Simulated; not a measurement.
Program: an electronic-structure code.

The input (input.yaml):

```yaml
crystal:
  periodic: [false, false, false]
  atoms:
    - { symbol: B, position_ang: [0.016353, -0.269427, 0.192314] }
    - { symbol: "N", position_ang: [-0.014704, -0.116117, 1.606249] }
    - { symbol: H, position_ang: [-0.826891, -0.428108, 2.142962] }
    - { symbol: H, position_ang: [0.854682, -0.090326, 2.143426] }
    - { symbol: Cl, position_ang: [1.543586, -0.077223, -0.667652] }
    - { symbol: Cl, position_ang: [-1.466809, -0.680867, -0.668055] }
    - { symbol: F, position_ang: [-0.537856, 2.491413, 0.871965] }
    - { symbol: H, position_ang: [-0.371962, 1.665754, 1.312491] }
basis:
  gaussian: { orbitals: def2-SVP }
hamiltonian:
  xc: pbe
neb:
  order_check: false
  images: 7
  f_tol: 0.05
  max_iterations: 8
  final_atoms:
    - { symbol: B, position_ang: [-0.05600705, 0.52364992, 0.09112085] }
    - { symbol: "N", position_ang: [-0.14108875, 0.20877997, 1.71181099] }
    - { symbol: H, position_ang: [-0.24336366, -0.80467396, 1.86778832] }
    - { symbol: H, position_ang: [0.71981538, 0.52672048, 2.18460034] }
    - { symbol: Cl, position_ang: [1.47073245, -0.36026908, -0.45862836] }
    - { symbol: Cl, position_ang: [-1.62797565, -0.17346105, -0.58535071] }
    - { symbol: F, position_ang: [0.03042416, 1.88799122, -0.00587152] }
    - { symbol: H, position_ang: [-0.9561379, 0.68636149, 2.12823009] }
  initial_path: idpp
  relax_end_points: true
```

Launched with:

```bash
$ dft run input.yaml --threads 2 --pin off --max-ram 3072MiB --backend cpu --events-out ev --progress --plain --runs-dir out
```

**Question.** Does this input run?

**Answer.** The input was rejected before any iteration.

```
Error: invalid value for `basis.gaussian`: such a run doesn't read neb.relax_end_points; remove what it names
```

Time and hardware: the PBE/def2-SVP path search behind this (8 atoms in its input) lasted 0.05 s of wall time on 2 threads of AMD EPYC 7R43 (Zen 3). The host was shared, and the program was a development build.
